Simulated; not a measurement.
Species: the bohrium ion Bh+. Configuration: [Rn] 5f14 6d4 7s2.

Method: Dirac Kohn-Sham, LDA (Slater exchange, Perdew-Wang correlation), spin-unpolarised, spherical densities, point nucleus; open shells are shared between the two j in proportion to 2j + 1; speed of light set to 1370.36 atomic units (10 times the physical value, a model run); computed with a radial shooting solver on a logarithmic mesh with Libxc functionals.

Energy parts (eV):
total: -1000347.43
kinetic: 1002036.41
electron-nucleus: -2373824.28
Hartree: 386301.01
exchange-correlation: -14860.58

Orbitals (lengths in bohr, moments of r in powers of bohr):
orbital  occ.  eigenvalue (eV)      <r^2>
1s1/2       2        -137626.8  0.0002654
2s1/2       2        -24645.54   0.004027
2p1/2       2        -23969.85   0.002942
2p3/2       4        -23918.21   0.002953
3s1/2       2        -6537.188    0.02373
3p1/2       2        -6194.396    0.02148
3p3/2       4        -6182.342    0.02154
3d3/2       4        -5540.527    0.01606
3d5/2       6        -5537.084    0.01607
4s1/2       2        -1794.920     0.1013
4p1/2       2        -1628.091     0.1001
4p3/2       4        -1624.747     0.1003
4d3/2       4        -1311.292    0.09599
4d5/2       6        -1310.401    0.09606
4f5/2       6        -869.5448    0.08313
4f7/2       8        -869.2545    0.08316
5s1/2       2        -422.0595     0.3948
5p1/2       2        -350.9946     0.4188
5p3/2       4        -350.0860     0.4197
5d3/2       4        -222.0352     0.4841
5d5/2       6        -221.8237     0.4845
5f5/2       6         -62.5346     0.7262
5f7/2       8         -62.4881     0.7265
6s1/2       2         -70.5842      1.862
6p1/2       2         -48.8691      2.264
6p3/2       4         -48.7141      2.270
6d3/2     1.6         -16.5598      4.309
6d5/2     2.4         -16.5392      4.315
6f5/2       0          -1.1094      134.7
6f7/2       0          -1.1093      134.7
7s1/2       2         -11.5181      12.10
7p1/2       0          -7.4329      17.62
7p3/2       0          -7.4173      17.67

The highest occupied level is 7s1/2 at -11.518 eV. The density falls to 0.001 e/bohr^3 at r = 4.72 bohr.

Run on one thread of a shared host, so times are rough (AMD EPYC 7R43 64-Core Processor): 0.21 s of CPU time, 0.21 s wall, 14 iterations on 2686 mesh points.
